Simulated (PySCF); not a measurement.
All values below come from PBE-D3(BJ)/def2-TZVP // PBE0-D3(BJ)/def2-SVP (PySCF). Gas-phase values, no solvent. One relaxed conformer stands for a flexible species; it need not be the lowest. Excitations are Tamm–Dancoff values on a coarser integration grid. The basis has no diffuse functions, so Rydberg states are missing or too high.

Reference species (SMILES): `c1cc(C=C)c(C(F)(F)F)cc1` (C–C–C–C torsion 27°) (neutral, multiplicity 1).

- S1–T1 gap (TDA): 1.25 eV
- S1 excitation (TDA): 4.49 eV

Changed species: `C(F)(F)(F)/C=C/c1ccccc1` (C–C–C–C torsion 180°).

Question: Give the shifts of the S1–T1 gap (TDA) and S1 excitation (TDA).

Answer: the S1–T1 gap (TDA) rises by 0.08 eV, to 1.33 eV; the S1 excitation (TDA) drops by 0.07 eV, to 4.42 eV.
